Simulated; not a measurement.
Lr57+, configuration [Kr] 4d10.

All-electron calculation, scalar-relativistic Kohn-Sham, r2SCAN, spin-polarised, spherical densities, finite nucleus; meta-GGA in the generalised Kohn-Sham scheme; Fermi nuclear charge, rms radius 5.95 fm (estimated from 0.836 A^(1/3) + 0.57 fm). Program: a radial shooting solver on a logarithmic mesh with Libxc functionals.

Energy parts (eV):
total: -954746.03
kinetic: 1202166.46
electron-nucleus: -2333685.10
Hartree: 189124.21
exchange-correlation: -12351.60

Orbitals (lengths in bohr, moments of r in powers of bohr):
orbital  occ.  eigenvalue (eV)      <r>  <1/r>
1s          2        -156938.5  0.01142  153.0
2s          2        -33185.22  0.04789  36.17
2p          6        -26910.66  0.04633  27.99
3s          2        -10877.04   0.1232  13.26
3p          6        -9161.586   0.1297  11.02
3d         10        -7949.407   0.1187  10.05
4s          2        -4841.678   0.2517  6.174
4p          6        -4233.267   0.2699  5.351
4d         10        -3751.287   0.2703  4.918

The highest occupied level is 4d at -3751.3 eV. The electron density at the nucleus is 1.779e+07 e/bohr^3 (large components only). For comparison, the ionisation energy in NIST's Atomic Spectra Database is 3741 eV (theoretical). In exact Kohn-Sham theory the highest level is minus the ionisation energy, but local and semilocal functionals leave it too shallow, through self-interaction and a potential that decays too fast; potentials with the right tail come closer. Summed over all electrons, <r^2> = 1.811 bohr^2, which gives a Langevin (diamagnetic) susceptibility term of -1.43 x 10^-6 cm^3/mol.

Beside tabulated values, note that scalar-relativistic runs lack spin-orbit coupling.

Cost: the run behind this took 0.16 s (wall time) on one thread (processor not recorded).
